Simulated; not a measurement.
Reaction (ligand exchange at a B–C bond): `CB(C)CCl` + NH₃ → `CB(C)N` + `CCl`

Isolated molecules relaxed with PBE0-D4/def2-TZVP; ΔE leaves out vibrations. CCSD(T)/CBS is the MP2 limit (def2-TZVPP, def2-QZVPP) plus CCSD(T) − MP2 in def2-TZVPP, frozen cores. This one scheme is used for every species. Functionals use def2-TZVPP. B3LYP here is the variant with VWN-RPA as its local correlation; programs differ in this. One conformer a species, not always the lowest.

| level | ΔE (kcal/mol) | difference from CCSD(T)/CBS |
| --- | --- | --- |
| PBE-D4 | -29.5 | 0.0 |
| r2SCAN-D4 | -29.8 | -0.3 |
| PBE0-D4 | -29.9 | -0.4 |
| B3LYP-D4 | -30.5 | -1.0 |
| ωB97X-V | -30.1 | -0.6 |
| ωB97M-V | -30.0 | -0.5 |
| B2PLYP | -31.3 | -1.8 |
| PBE | -30.5 | -1.0 |
| r2SCAN | -30.1 | -0.6 |
| PBE0 | -30.8 | -1.3 |
| B3LYP | -32.2 | -2.7 |
| HF/def2-TZVPP | -32.6 | -3.1 |
| MP2/def2-TZVPP | -29.6 | -0.1 |
| SCS-MP2/def2-TZVPP | -30.1 | -0.6 |
| CCSD/def2-TZVPP | -30.1 | -0.6 |
| CCSD(T)/def2-TZVPP | -29.6 | -0.1 |
| HF/def2-QZVPP | -32.6 | -3.1 |
| MP2/def2-QZVPP | -29.5 | 0.0 |
| SCS-MP2/def2-QZVPP | -30.1 | -0.6 |
| HF/CBS(def2) | -32.7 | -3.2 |
| MP2/CBS(def2) | -29.4 | 0.1 |
| CCSD/CBS(def2) | -29.9 | -0.4 |
| CCSD(T)/CBS | -29.5 | 0 |

Largest T1 diagnostic among the species: 0.010.

In def2-TZVPP, CCSD(T) changes the Hartree–Fock value by +2.9 kcal/mol (the triples alone add +0.5 kcal/mol) and MP2 changes it by +3.0 kcal/mol. The D4 term adds +1.7 kcal/mol with B3LYP and +1.0 kcal/mol with PBE0; it sums over pairs of atoms, weighted by their polarisabilities, and B3LYP, whose exchange is more repulsive, gets the larger term.

CCSD(T)/CBS has its own doubt, a few kJ/mol and more with outer-core shells, so smaller differences from it don't rank the levels.

Wall-clock times of runs on species here (4 to 13 atoms): PBE-D4/def2-TZVPP single point (4 runs), 1.1 to 4 s each on 2 to 4 threads; B97M-V/def2-TZVPP single point (3 runs), 1.2 to 9.5 s each on 2 threads; PBE0-D4/def2-TZVP vibrational analysis (3 runs), 7.5 s to 3.2 min each on 2 threads; CCSD(T)/def2-TZVPP single point (4 runs), 1.6 s to 2.2 min each on 2 to 4 threads. They ran on AMD EPYC 7R13 or Intel Xeon Platinum 8488C (where recorded). Some hosts were shared, so the times are rough. The program was a development build.
